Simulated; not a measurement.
A set of 12 reactions (ligand exchange), with CCSD(T)/CBS values in kJ/mol:

```json
{"reaction": "`O[SiH](F)O[SiH2]Cl` + `BN[SiH2][SiH3]` → `BN([SiH2][SiH3])[SiH2]Cl` + `O[SiH](O)F`", "ΔE": "63.8"}
{"reaction": "`C=C(C)[SiH2]F` + `N[SiH2][SiH3]` → `F[SiH2]N[SiH2][SiH3]` + `C=CC`", "ΔE": "-79.9"}
{"reaction": "`C[BH][GeH2][CH3]` + `C#CO` → `C#C[O][GeH2][CH3]` + `BC`", "ΔE": "-60.5"}
{"reaction": "`B[O][GeH2][CH3]` + H₂S → `[CH3][GeH2][SH]` + `BO`", "ΔE": "-17.6"}
{"reaction": "`C[CH](C)[Sn][Cl]` + `CNC` → `C[N](C)[Sn][Cl]` + `CCC`", "ΔE": "-96.8"}
{"reaction": "`C=C[SiH2][SiH2]O` + H₂S → `C=C[SiH2]S` + `O[SiH3]`", "ΔE": "-68.1"}
{"reaction": "`CO[CH2][AlH][CH3]` + `BO` → `B[O][AlH][CH3]` + `COC`", "ΔE": "-167.8"}
{"reaction": "`CO[SiH](O)[SiH3]` + PH₃ → `O[SiH]([SiH3])P` + CH₃OH", "ΔE": "84.5"}
{"reaction": "`CB(C)O[SiH3]` + `C[O][Mg][OH]` → `C[O][Mg][O][SiH3]` + `CB(C)O`", "ΔE": "-43.7"}
{"reaction": "`CC(C)[NH][InH][Cl]` + `C[SeH]` → `C[Se][InH][Cl]` + `CC(C)N`", "ΔE": "-92.3"}
{"reaction": "`O[SiH2]N[SiH](O)O` + `O[SiH]1C=C1` → `O[SiH2]O[SiH]1C=C1` + `N[SiH](O)O`", "ΔE": "-42.5"}
{"reaction": "`[OH][GeH2][SiH2]S` + H–F → `[OH][GeH2][F]` + `[SiH3]S`", "ΔE": "-54.2"}
```

Calculated with an electronic-structure code (gas phase, PBE0-D4/def2-TZVP geometries, no zero-point term in ΔE). CCSD(T)/CBS adds triple-zeta CCSD(T) − MP2 to the extrapolated MP2 energy (def2 sets, frozen cores). This one scheme is used for every species. Functionals use def2-TZVPP. B3LYP here is the variant with VWN-RPA as its local correlation; programs differ in this. Elements past krypton have def2 core potentials. For Ge, In, Mg, Se, Sn outer-core shells are correlated without core-valence functions, which leaves a few kJ/mol of doubt a bond. Scalar relativity is left out up to krypton. One conformer a species, not always the lowest.

Task: Give the mean, mean absolute and largest difference (level minus CCSD(T)/CBS, kJ/mol) for: PBE-D4, r2SCAN-D4, PBE0-D4, ωB97X-V, B2PLYP, PBE, r2SCAN, B3LYP, SCS-MP2/def2-TZVPP, CCSD/def2-TZVPP, HF/def2-QZVPP, SCS-MP2/def2-QZVPP, HF/CBS(def2), MP2/CBS(def2). (Estimate.)

Result: The calculation gave: 
```
             level  mean  mean absolute  largest
            PBE-D4   2.6            8.5    -15.9
         r2SCAN-D4  -1.1            3.4     -7.3
           PBE0-D4   1.2            6.7    -12.6
           ωB97X-V   0.3            3.4    -12.8
            B2PLYP  -2.6            5.4    -16.6
               PBE   1.2            7.0    -14.7
            r2SCAN  -1.5            3.7     -9.4
             B3LYP  -2.3            5.9    -18.6
SCS-MP2/def2-TZVPP  -2.6            5.6    -17.4
   CCSD/def2-TZVPP   0.0            3.7    -10.9
     HF/def2-QZVPP  -8.0           17.7    -46.2
SCS-MP2/def2-QZVPP  -3.1            5.4    -15.2
      HF/CBS(def2)  -8.0           17.9    -46.6
     MP2/CBS(def2)  -2.5            2.9    -10.0
```

The largest T1 diagnostic in the set is 0.017, for `C[N](C)[Sn][Cl]` (customary mark 0.02).

CCSD(T)/CBS is a level of theory with its own doubt, and the functionals carry their triple-zeta basis error, so these figures describe this set and don't rank the functionals.

Wall-clock times of runs on species here (2 to 15 atoms): PBE-D4/def2-TZVPP single point (46 runs), 0.2 to 7 s each on 2 to 8 threads, plus one NVIDIA H100 GPU for 3 of the runs; r2SCAN-D4/def2-TZVPP single point (46 runs), 0.45 to 12 s each on 2 to 8 threads, plus one NVIDIA H100 GPU for 3 of the runs; wB97X-V/def2-TZVPP single point (46 runs), 0.4 to 16 s each on 2 to 8 threads, plus one NVIDIA H100 GPU for 3 of the runs; MP2/def2-QZVPP single point (33 runs), 4.3 to 50 s each on 2 to 8 threads, plus one NVIDIA H100 GPU for 3 of the runs; PBE0-D4/def2-TZVP relaxation (46 runs), 0.6 s to 5 min each on 2 to 8 threads, plus one NVIDIA H100 GPU for 3 of the runs; PBE0-D4/def2-TZVP vibrational analysis (34 runs), 1.2 s to 5.7 min each on 2 to 8 threads, plus one NVIDIA H100 GPU for one of the runs. They ran on various AMD EPYC, Arm Neoverse and Intel Xeon processors (where recorded). Some hosts and some GPUs were shared, so the times are rough. The program was a development build.
